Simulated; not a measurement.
Two isomers of C3H8Si2: A = `C=C=C([SiH3])[SiH3]`, B = `C#C[SiH2]C[SiH3]`.

Gas-phase electronic energies from the program, PBE0-D4/def2-TZVP geometries. CCSD(T)/CBS is the MP2 limit (def2-TZVPP, def2-QZVPP) plus CCSD(T) − MP2 in def2-TZVPP, frozen cores. Functionals use def2-TZVPP. B3LYP here is the variant with VWN-RPA as its local correlation; programs differ in this. One conformer a species, not always the lowest.

Q: Which isomer does CCSD(T)/CBS put lower? Give the gap. (Estimate.)

A: Computed: B, by 9.0 kcal/mol.

Q: Give E(B) − E(A) in kcal/mol with CCSD/def2-TZVPP, CCSD(T)/def2-TZVPP, B3LYP-D4, PBE0-D4, HF/def2-TZVPP, r2SCAN-D4, PBE-D4. (An estimate is asked.)

A: the program gave: CCSD/def2-TZVPP -8.9, CCSD(T)/def2-TZVPP -8.5, B3LYP-D4 -3.3, PBE0-D4 -3.4, HF/def2-TZVPP -7.8, r2SCAN-D4 -3.7, PBE-D4 -1.8. None reverses the order clearly.

Largest T1 diagnostic: 0.013.

From PBE to PBE0 (25 % exact exchange), in def2-TZVPP and without D4, E(B) − E(A) moves by −1.5 kcal/mol. In def2-TZVPP, CCSD(T) changes the Hartree–Fock value by −0.7 kcal/mol (the triples alone add +0.4 kcal/mol) and MP2 changes it by −2.7 kcal/mol.

Wall times of runs on species here (13 atoms): PBE-D4/def2-TZVPP single point (2 runs), 3.1 s each; CCSD(T)/def2-TZVPP single point (2 runs), 3.4 to 3.5 min each. They ran on 4 threads of Arm Neoverse V1 or Arm Neoverse V2. The hosts were shared, so the times are rough. The program was a development build.
